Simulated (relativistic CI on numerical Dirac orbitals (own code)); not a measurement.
**One change at a time: Th⁷⁸⁺**

Base calculation: Dirac-Coulomb-Breit CI, KLI orbitals optimised for each configuration, model QED, unscaled Slater integrals.

Configuration list (outside the closed core [Ne]): 3s2, 3s 3p, 3p2, 3s 3d, 3d2, 3p 3d, 3p 4s, 3d 4s, 3s 4s, 3s 4p, 3s 4d, 3s 4f, 3s 5s, 3s 5p, 4s2, 3s 5d. Levels of other configurations are missing.

Variants: (1) P86 correlation estimate; (2) Breit term removed; (3) only the first 3 configurations. Shifts of the energy above 3s2 1S_0, in eV, for the lowest level and the first level of each name with at least 55 % of one term (blank where a level changes its place among those of its configuration and J or its character, or is not in the variant):

```
      Level     Base   Δ(1)    Δ(2)   Δ(3)
   3s2 1S_0     0.00   0.00    0.00   0.00
3s 3p 3P°_0   194.26  +0.07   -8.87  +0.10
3s 3p 3P°_1   215.65  +0.07   -8.04  +0.87
   3p2 3P_0   460.79  +0.13  -17.95  +0.76
3s 3p 3P°_2  1149.88  +0.07   +1.49  +0.19
3s 3p 1P°_1  1198.02  +0.07   +0.96  +2.47
   3p2 3P_1  1397.17  +0.13   -7.95  +0.18
 3s 3d 3D_1  1423.55  -0.03   +3.28       
 3s 3d 3D_2  1447.14  +0.01   +1.83       
 3s 3d 3D_3  1628.20  -0.03   +8.76       
3p 3d 3F°_2  1631.32  +0.02   -4.75       
 3s 3d 1D_2  1649.92  -0.03   +7.82       
   3p2 3P_2  2361.14  +0.13   +2.17  -0.47
   3p2 1S_0  2386.72  +0.13   +0.98  +3.24
```

At this charge energies of transitions that change n are usually good to better than 1 %, and those within a shell (Δn = 0) to a few per cent.

Ionisation energy from the two ground configurations alone: base 11339.9 eV; Breit term removed 11353 eV. The NIST ASD value (theoretical) is 11340 eV.

LS names give the leading component of a level, which can be under half, so a name can repeat, a term be missing and a line seem to break the LS rules.

Time and hardware: 4 timed runs behind this took 0.05 to 0.44 s of wall time each, on one thread (processor not recorded).
